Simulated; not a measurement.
Task: Excited configurations of Fr IV: one electron is placed in a higher orbital outside [Hg] 6p3. The ground configuration is [Hg] 6p4. Calculated with a radial shooting solver on a logarithmic mesh with Libxc functionals: Dirac Kohn-Sham, LDA (Slater exchange, Perdew-Wang correlation), spin-unpolarised, spherical densities, point nucleus; open shells fill j = l - 1/2 first. Excitation = E - E(ground); binding = E(ion) - E, where the ion is the core of charge +4; n* = 4/sqrt(2 binding) in atomic units, and the quantum defect is n - n*.

outer orbital  excitation (eV)  binding (eV)     n*  quantum defect  eigenvalue (eV)  <r> (bohr)
6d3/2                   15.918        24.478  2.982           3.018          -20.705       2.869
6f5/2                   28.242        12.154  4.232           1.768          -10.391       5.296
7s1/2                   16.689        23.706  3.030           3.970          -20.908       3.607
7p1/2                   20.660        19.735  3.321           3.679          -17.349       4.088
7d3/2                   27.161        13.235  4.056           2.944          -11.625       5.683
7f5/2                   32.292         8.104  5.183           1.817           -7.091       8.783

Estimate the row for 5f5/2.

Result: excitation (eV) 18.861; binding (eV) 21.534; n* 3.179; quantum defect 1.821; eigenvalue (eV) -16.472; <r> (bohr) 2.170. The Delta-SCF ionisation energy is 40.396 eV (NIST Atomic Spectra Database: 39 eV, theoretical). Self-interaction in the functional shifts the binding energies and quantum defects, so they are the method's values and not measured ones. Spin polarisation and multiplet splitting are left out, so open shells lie too high by an amount that depends on their filling.

Beside tabulated values, note that spin-unpolarised runs miss the spin-polarisation part of the exchange energy of open shells.

Timing: 9 timed runs behind this took 0.17 to 0.19 s of wall time each (median 0.18 s), on one thread (processor not recorded).
